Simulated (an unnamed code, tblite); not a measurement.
Series W(CO)5L: gap (eV) at several levels, gas phase, relaxed structures; the unnamed code, xTB through tblite. Core potentials for W in the def2 sets, no spin–orbit coupling. Singlets are spin-restricted. Names give formal oxidation states. A dash marks a value that wasn't run or was left out as unsound. The structures are stationary points that may keep the symmetry of their start. Remarks come from the PBE and PBE0 runs and from stability tests at other levels; not every state was tested.

```tsv
species	state	geometry	GFN1-xTB	PBE-D4/def2-TZVP	r2SCAN-D4/def2-TZVP	r2SCANh-D4/def2-TZVP	PBE0-D4/def2-SVP	PBE0-D4/def2-TZVP	remarks
W(C(OH)H)(CO)5 (C6H2O6W)	singlet	PBE0-D4/def2-SVP	2.08	2.28	2.52	–	3.99	3.94	–
W(C2H4)(CO)5 (C7H4O5W)	singlet	r2SCAN-D4/def2-SVP	2.94	3.11	3.37	4.01	4.87	4.80	–
W(CNMe)(CO)5 (C7H3NO5W)	singlet	r2SCAN-D4/def2-SVP	2.96	3.24	3.49	4.11	4.93	4.88	–
W(SMe2)(CO)5 (C7H6O5SW)	singlet	PBE-D4/def2-SVP	2.75	2.71	2.95	3.56	4.36	4.32	no other spin run
```

Task: Estimate the rows for W(NCH)(CO)5 (C6HNO5W) (singlet, r2SCAN-D4/def2-SVP geometry).

Result: 
| species | state | geometry | GFN1-xTB | PBE-D4/def2-TZVP | r2SCAN-D4/def2-TZVP | r2SCANh-D4/def2-TZVP | PBE0-D4/def2-SVP | PBE0-D4/def2-TZVP |
| --- | --- | --- | --- | --- | --- | --- | --- | --- |
| W(NCH)(CO)5 (C6HNO5W) | singlet | r2SCAN-D4/def2-SVP | 2.88 | 2.92 | 3.15 | 3.75 | 4.56 | 4.51 |

Over the 4 species that have every level, the mean is 2.88 at GFN1-xTB, 3.00 at PBE-D4/def2-TZVP, 3.24 at r2SCAN-D4/def2-TZVP, 3.86 at r2SCANh-D4/def2-TZVP, 4.68 at PBE0-D4/def2-SVP, 4.63 at PBE0-D4/def2-TZVP. Orbital gaps grow with the share of exact exchange and aren't one observable across functionals.

Cost: 91 timed runs behind this (inputs of 14 to 20 atoms), on 1 to 6 threads of various AMD EPYC, Arm Neoverse and Intel Xeon processors, plus one NVIDIA H100 GPU for 17 of the runs. Of these: PBE0-D4/def2-SVP relaxation in the unnamed code (15 atoms), 44 s on 4 threads. Each time covers all that its run computed. The hosts and some GPUs were shared with other jobs. The unnamed code was a development build.
